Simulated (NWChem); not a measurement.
```json
[
 {"": "A", "SMILES": "[F][Sb]([OH])[OH]", "formula": "SbH2O2F", "geometry optimised at": "PBE0/def2-SVP"},
 {"": "B", "SMILES": "[SH][SnH]([SH])[SH]", "formula": "SnH4S3", "geometry optimised at": "PBE0/def2-SVP"},
 {"": "C", "SMILES": "CO[SiH2]Cl", "formula": "CH5ClOSi", "geometry optimised at": "PBE0/def2-SVP"},
 {"": "D", "SMILES": "O[Te]F", "formula": "HTeOF", "geometry optimised at": "PBE0/def2-SVP"}
]
```

Q: Rank by dipole moment, lowest first, as NWChem gives it at BHandHLYP/def2-SVP; def2 core potentials past Kr. Flexible species stand in one conformer each, which need not be the lowest.

A: B (0.45 D), A (0.86 D), C (1.52 D), D (2.98 D)
